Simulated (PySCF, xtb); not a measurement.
CH₆InNO₂, SMILES C[O][In]([NH2])[OH].

xtb 6.7.1 with GFN2-xTB at its own geometry gives an orbital gap of 2.68 eV and a dipole moment of 2.00 D.

The structure is a stationary point at B3LYP-D3(BJ)/def2-SVP. The structure was generated by enumeration; whether it is a known compound was not checked. The def2 effective core potentials stand for the cores of In; spin–orbit coupling is left out. One conformer was computed; it need not be the lowest.

### Question
What does ωB97X/def2-TZVP in PySCF give? (Estimate from the structure and the level; the computed values follow.)

### Answer
gap 10.10 eV (levels -9.80 and 0.29 eV), dipole 2.47 D.
